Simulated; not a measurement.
The numbers below are computed, except where a source is named.
Dispersion coefficients C6 (hartree bohr^6) between ground-configuration atoms and ions, from the Casimir-Polder integral (3/pi) of alpha_A(iw) alpha_B(iw). Code: a radial shooting solver on a logarithmic mesh with Libxc functionals. Model: scalar-relativistic Kohn-Sham, LB94 model potential, spin-polarised, spherical densities, finite nucleus; open shells are filled with parallel spins first (spin-orbit coupling, left out, can overturn this in heavy ions); Fermi nuclear charge, rms radius of each element as measured or else 0.836 A^(1/3) + 0.57 fm. Response by self-consistent Sternheimer equations with the Hartree and adiabatic LDA kernel, the relativistic mass of each level held fixed and spin-orbit coupling left out. For heavy and open-shell atoms this level of theory can miss by tens of per cent.

C6      V2+    Md+   Ag3+     Db     Te     Cd    Fm+   Tl3+
V2+   13.08
Md+   55.53  276.5
Ag3+  15.41  61.95  18.56
Db    86.02  445.0  94.13  724.0
Te    65.15  325.6  71.83  528.0  390.2
Cd    54.62  277.0  60.21  448.9  328.9  279.0
Fm+   57.10  285.3  63.62  459.6  336.1  286.0  294.5
Tl3+  19.85  79.81  23.91  121.2  92.47  77.53  81.95  30.82

Static polarisabilities (bohr^3): V2+ ([Ar] 3d3) 4.286, Md+ ([Rn] 5f13 7s1) 34.44, Ag3+ ([Kr] 4d8) 4.065, Db ([Rn] 5f14 6d3 7s2) 59.37, Te ([Kr] 4d10 5s2 5p4) 36.63, Cd ([Kr] 4d10 5s2) 34.19, Fm+ ([Rn] 5f12 7s1) 35.93, Tl3+ ([Xe] 4f14 5d10) 5.243. The combination rule 2 Ca Cb / ((alpha_b/alpha_a) Ca + (alpha_a/alpha_b) Cb) gives 88.70 for Te-Tl3+, against 92.47 from the integral.

Run times: 8 timed runs behind this took 1.1 to 4.6 s of wall time each (median 2.9 s), on one thread (processor not recorded).
